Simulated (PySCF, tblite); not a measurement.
Isomers of C7H7O (doublet state). Calculated harmonic vibrations of the isolated species, GFN2-xTB (tblite), most abundant isotopes, no scaling. The method is semi-empirical: single wavenumbers can be off by several per cent or more. One conformer each. Open shells enter through the occupations alone, without spin polarisation, and single modes of such species can be off by tens of per cent.

Electronic energies: B3LYP/pcH-1 single points on the GFN2-xTB geometries (PySCF, gas phase).

```json
{"SMILES": "C#C/C(=C\\[C]=C)OC", "electronic energy, lowest = 0 (kcal/mol)": "81.1"}
{"SMILES": "C=CC1=C[CH]CC1=O", "electronic energy, lowest = 0 (kcal/mol)": "8.9"}
{"SMILES": "[H]/[C]=C\\C1=CCCC1=O", "electronic energy, lowest = 0 (kcal/mol)": "45.4"}
{"SMILES": "C=CC1=CC[CH]C1=O", "electronic energy, lowest = 0 (kcal/mol)": "23.4"}
{"SMILES": "[CH2]c1ccccc1O", "electronic energy, lowest = 0 (kcal/mol)": "0.0"}
```

**Question.** How do GFN2-xTB zero-point energies change the relative energies?

**Answer.** 
| SMILES | ZPE (kcal/mol) | of it from modes above 1550 cm⁻¹ | electronic (kcal/mol) | with ZPE, lowest = 0 (kcal/mol) | lowest mode (cm⁻¹) | rings |
| --- | --- | --- | --- | --- | --- | --- |
| [CH2]c1ccccc1O | 72.4 | 33.9 | 0.0 | 0.0 | 119 | 1 |
| C=CC1=C[CH]CC1=O | 71.9 | 35.4 | 8.9 | 8.4 | 89 | 1 |
| C=CC1=CC[CH]C1=O | 71.2 | 37.5 | 23.4 | 22.1 | 77 | 1 |
| [H]/[C]=C\C1=CCCC1=O | 71.3 | 37.6 | 45.4 | 44.2 | 66 | 1 |
| C#C/C(=C\[C]=C)OC | 68.6 | 36.5 | 81.1 | 77.3 | 75 | 0 |

The zero-point energies span 3.8 kcal/mol, from `C#C/C(=C\[C]=C)OC` to `[CH2]c1ccccc1O`. The order is unchanged.

**Question.** And how do the electronic energies of GFN2-xTB itself compare?

**Answer.** `[CH2]c1ccccc1O` 0.0; `C=CC1=C[CH]CC1=O` 10.9; `C=CC1=CC[CH]C1=O` 29.4; `[H]/[C]=C\C1=CCCC1=O` 49.9; `C#C/C(=C\[C]=C)OC` 74.3 kcal/mol, lowest = 0. Against the energies above, taken from the same isomer `[CH2]c1ccccc1O`, the largest difference is 6.8 kcal/mol.

**Question.** What do entropy and thermal enthalpy add at 298.15 K and 1 bar (rigid rotor, harmonic oscillator, one conformer each)?

**Answer.** 
| SMILES | point group | symmetry number | S (cal/(mol K)) | H − H(0) (kcal/mol) | ZPE + H − H(0) − TS (kcal/mol) |
| --- | --- | --- | --- | --- | --- |
| [CH2]c1ccccc1O | Cs | 1 | 82.8 | 4.99 | 52.7 |
| C=CC1=C[CH]CC1=O | Cs | 1 | 85.4 | 5.22 | 51.7 |
| C=CC1=CC[CH]C1=O | Cs | 1 | 86.4 | 5.38 | 50.8 |
| [H]/[C]=C\C1=CCCC1=O | Cs | 1 | 88.4 | 5.50 | 50.4 |
| C#C/C(=C\[C]=C)OC | Cs | 1 | 96.8 | 6.73 | 46.5 |

S holds R ln(2S + 1) for the spin.

Wall time of the runs with 15 atoms in the input: PySCF (5 runs), 63 s to 2.4 min each. They ran on one thread of various AMD EPYC and Arm Neoverse processors. Each time covers all that its run computed. The hosts were shared with other jobs.
